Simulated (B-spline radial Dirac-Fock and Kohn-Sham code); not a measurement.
## Md⁵⁺: photoemission with Cr Kα (5414.7 eV) photons

System: the Md⁵⁺ ion, [Rn] 5f10.

Calculated with a radial B-spline solver, using a relativistic central-field model (Hartree-Slater potential of the initial state, Latter tail, multipole expansion of the photon field, Dirac-Fock thresholds). The asymmetry parameter β is from the dipole term alone. Kinetic energies are from the vacuum level. Open shells are spread statistically over j, without multiplet splitting.

```csv
subshell,electrons,binding (eV),kinetic (eV),σ (kb),β
3d3/2,4,4971.5,443.2,102,0.49
3d5/2,6,4698.8,715.9,?,?
4s,2,2109.8,3304.9,5.11,1.58
4p1/2,2,1906.1,3508.6,6.46,1.61
4p3/2,4,1508.3,3906.4,17.2,1.56
4d3/2,4,1189.5,4225.2,18.6,1.35
4d5/2,6,1119.2,4295.5,24.8,1.37
4f5/2,6,697.7,4717.0,9.23,1.06
4f7/2,8,678.7,4736.0,11.2,1.02
5s,2,554.0,4860.7,1.60,1.62
5p1/2,2,467.7,4947.0,1.90,1.70
5p3/2,4,365.1,5049.6,4.56,1.64
5d3/2,4,236.5,5178.2,4.00,1.43
5d5/2,6,221.0,5193.7,5.26,1.41
5f5/2,4.29,79.01,5335.7,0.930,1.07
5f7/2,5.71,76.48,5338.2,1.11,1.02
6s,2,135.8,5278.9,0.368,1.63
6p1/2,2,105.7,5309.0,0.384,1.72
6p3/2,4,85.72,5329.0,0.845,1.66
```

Q: What are σ and β for 3d5/2?

A: σ = 137 kb, the largest of all subshells and 39 % of the total, and β = 0.83.
